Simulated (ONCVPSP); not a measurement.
## iridium: ONCV pseudisation with PBE, scalar-relativistic reference atom.

The input file (ONCVPSP 4.0.1):

```
# ATOM AND REFERENCE CONFIGURATION
# atsym  z   nc   nv     iexc    psfile
  Ir 77.00   12    1        4      upf
#
#   n    l    f
    1    0    2.00
    2    0    2.00
    2    1    6.00
    3    0    2.00
    3    1    6.00
    3    2   10.00
    4    0    2.00
    4    1    6.00
    4    2   10.00
    4    3   14.00
    5    0    2.00
    5    1    6.00
    5    2    6.00
#
# PSEUDOPOTENTIAL AND OPTIMIZATION
# lmax
    2
#
#   l,   rc,      ep,       ncon, nbas, qcut
    0    1.70    0.33    3    6    4.30
    1    1.50    0.07    4    8    6.00
    2    1.55    0.00    4    7    6.60
#
# LOCAL POTENTIAL
# lloc, lpopt,  rc(5),   dvloc0
    4    5    1.15    6.00
#
# VANDERBILT-KLEINMAN-BYLANDER PROJECTORs
# l, nproj, debl
    0    2    3.50
    1    2    2.60
    2    3    2.60
#
# MODEL CORE CHARGE
# icmod, fcfact, rcfact
    3    3.25    1.80
#
# LOG DERIVATIVE ANALYSIS
# epsh1, epsh2, depsh
   -3.00    5.00    0.02
#
# OUTPUT GRID
# rlmax, drl
    6.00    0.01
#
# TEST CONFIGURATIONS
# ncnf
    4
# nvcnf
#   n    l    f
    2
    5    2    7.00
    6    0    2.00
#
    2
    5    2    7.00
    6    0    1.00
#
    1
    5    2    7.00
#
    1
    5    2    8.00
#
```

Command:

```bash
oncvpsp.x < Ir.dat > Ir.out
```

Resulting log (shortened: citation, most of the input echo, consistency checks and plot data are left out):

```
[... start of the log left out ...]
    4    2   10.00    -1.1862489E+01
    4    3   14.00    -3.4534132E+00
    5    0    2.00    -4.7614010E+00
    5    1    6.00    -3.1622656E+00
    5    2    6.00    -1.3554997E+00

Reference configufation results
  iterations    21
  all-electron total energy (Ha)   -1.78254221D+04

Begin loop to  construct optimized pseudo wave functions
and semi-local pseudopoentials for all angular momenta

WARNING wellstate: moderately localized bound state found for n= 6 l=  0
WARNING scattering state with energy  0.05000000
WARNING will be used for the first projector

   Wellstate for l =  0  n =  8
     eigenvalue =   0.0500
     asymptotic potential =   0.5500
     half-point radius =  6.2219

   Wellstate for l =  0  n =  9
     eigenvalue =   3.5500
     asymptotic potential =   4.0500
     half-point radius =  3.3209

Calculating optimized projector #   1

 for l=   0

    Fraction of norm inside rc  0.040986
    Optimizing pswf for qcut=   4.30 a_B^-1,  ecut=   9.24 Ha
    Residual kinetic energy error=  4.55D-05 Ha
 ERROR pspot:  first pseudo wave function has node,          program will stop
 ERROR pspot: try changing psp parameters for this l
```

The run stopped because the optimised pseudo-wave of the first projector has a node, so the radial equation cannot be inverted for a potential.

The run took about 0.34 s on one core of a shared server CPU.
